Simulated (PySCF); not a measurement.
From one molecule to another.

First species: C9H10O2.
SMILES: `CCOC(=O)c1ccccc1`

Second species: C₅H₆OS.
SMILES: `CSc1ccoc1`

Levels: PBE0/pcSseg-1 for dipole moment, HOMO energy, LUMO energy and HOMO–LUMO gap; GFN2-xTB for rotational constant A and rotational constant C. Geometries: GFN2-xTB. All species are isolated and taken at one optimised geometry, non-relativistic unless stated. Electronic properties by PySCF.

Dipoles, sizes and rotational constants follow the conformer. The torsions of the flexible species, by atom-mapped SMILES:
- `[CH3:1][CH2:2][O:3][C:4](=[O:5])[c:6]1[cH:7][cH:8][cH:9][cH:10][cH:11]1`: C1–C2–O3–C4 82°, C2–O3–C4–O5 2°, O3–C4–C6–C7 176°
- `[CH3:1][S:2][c:3]1[cH:4][cH:5][o:6][cH:7]1`: C1–S2–C3–C4 180°

Question: Which has the higher rotational constant A?

Answer: The second: 5.891 GHz against 2.973 GHz, a difference of 2.918 GHz.

Question: Which has the higher rotational constant C?

Answer: The second: 1.209 GHz against 0.539 GHz, a difference of 0.670 GHz.

Question: Which has the higher HOMO energy?

Answer: The second: -6.02 eV against -7.60 eV, a difference of 1.58 eV.

Question: Which of the two has the higher LUMO energy, and by how much?

Answer: The second: 0.27 eV against -1.34 eV, a difference of 1.61 eV.

Question: Which of the two has the higher dipole moment, and by how much?

Answer: The first: 1.89 D against 0.93 D, a difference of 0.96 D.

On the first: The dipole equals about 6.3 × 10⁻³⁰ C·m (1 D = 3.33564 × 10⁻³⁰ C·m). A dipole of 1.89 D is allowed in C1, and pure rotational transitions are dipole-allowed.

On the second: The dipole equals about 3.1 × 10⁻³⁰ C·m (1 D = 3.33564 × 10⁻³⁰ C·m).

Of two timed runs behind this (PBE0/pcSseg-1 NMR shielding; inputs of 13 to 21 atoms), the shorter needed 20 s of wall time and the longer 48 s, on one thread of Intel Xeon at 2.3 GHz (where recorded). Some hosts were shared, so the times are rough.
